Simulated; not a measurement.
`O[Si](F)(F)[SiH3]` + `N=[CH][AlH2]` → `N=[C]([AlH2])[SiH3]` + `O[SiH](F)F`  (formal exchange of groups at the Si–Si bond)

Program: an electronic-structure code. Geometries: PBE0-D4/def2-TZVP. ΔE: electronic, gas phase. CCSD(T)/CBS adds triple-zeta CCSD(T) − MP2 to the extrapolated MP2 energy (def2 sets, frozen cores). This one scheme is used for every species. Functionals use def2-TZVPP. B3LYP here is the variant with VWN-RPA as its local correlation; programs differ in this. HSE06 is defined as in plane-wave codes. Each species was taken in one conformer, which may not be the lowest.

`O[Si](F)(F)[SiH3]`:

Z-matrix (Å, degrees):
```
Si
F 1 1.592
F 1 1.592 2 104.4
O 1 1.621 2 110.1 3 118.1
Si 1 2.328 2 111.4 3 -120.4
H 4 0.959 1 120.5 2 -57.3
H 5 1.485 1 109.3 2 -61.6
H 5 1.485 1 109.3 2 178.2
H 5 1.485 1 109.1 2 58.3
```

`N=[CH][AlH2]`:

```xyz
7

N     1.107   -1.050    0.304
C     0.646   -0.012   -0.280
Al   -1.218    0.461    0.187
H     2.076   -1.248    0.033
H     1.274    0.559   -0.985
H    -2.010   -0.472    1.187
H    -1.876    1.762   -0.446
```

`N=[C]([AlH2])[SiH3]`:

Z-matrix (Å, degrees):
```
Si
C 1 1.891
H 1 1.490 2 108.5
H 1 1.484 2 112.0 3 -122.0
H 1 1.490 2 108.4 3 116.1
Al 2 1.989 1 125.5 3 -57.8
N 2 1.285 1 116.6 3 122.2
H 6 1.586 2 124.8 1 0.0
H 6 1.590 2 111.8 1 -180.0
H 7 1.028 2 111.9 1 180.0
```

`O[SiH](F)F`:

Cartesian coordinates in Å:
```
O 1.032 -0.484 -0.567
Si -0.158 0.151 0.319
F -1.392 -0.838 0.416
F -0.725 1.473 -0.345
H 0.882 -0.743 -1.478
H 0.361 0.442 1.655
```

**Question.** Is it downhill or uphill in electronic energy at CCSD(T)/CBS, and by how much? (An estimate is asked.)

**Answer.** The calculation gave: Nearly level: ΔE = -1.4 kJ/mol.

**Question.** What do these levels give: HSE06-D4, B3LYP, BHLYP, RPA@PBE/def2-TZVPP, MP2/def2-TZVPP, SCS-MP2/def2-QZVPP? (An estimate is asked.)

**Answer.** The calculation gave: HSE06-D4 7.2, B3LYP 3.7, BHLYP 1.9, RPA@PBE/def2-TZVPP -1.9, MP2/def2-TZVPP -8.9, SCS-MP2/def2-QZVPP -7.3 kJ/mol.

Largest T1 diagnostic among the species: 0.013.

Leaving LDA and LC-ωPBE aside and taking each functional with its dispersion term where it has one, the values, not all of them listed here, spread over 10.1 kJ/mol, from ωB97M-V to PBE-D4. LDA lies −5.4 kJ/mol from PBE without D4.

Wall-clock times of runs on species here (6 to 10 atoms): HSE06-D4/def2-TZVPP single point, 2.1 s on 2 threads; PBE0-D4/def2-TZVPP single point (4 runs), 1.4 to 3.7 s each on 2 threads; B97M-V/def2-TZVPP single point (4 runs), 4.9 to 11 s each on 2 threads; wB97M-V/def2-TZVPP single point (4 runs), 5.5 to 14 s each on 2 threads; CCSD(T)/def2-TZVPP single point (4 runs), 3.6 to 73 s each on 2 threads, plus one NVIDIA H100 GPU for one of the runs; PBE0-D4/def2-TZVP vibrational analysis (4 runs), 34 s to 2.3 min each on 2 threads, plus one NVIDIA H100 GPU for one of the runs. They ran on AMD EPYC 7R13 or Arm Neoverse V2 (where recorded). Some hosts and some GPUs were shared, and the program was a development build.
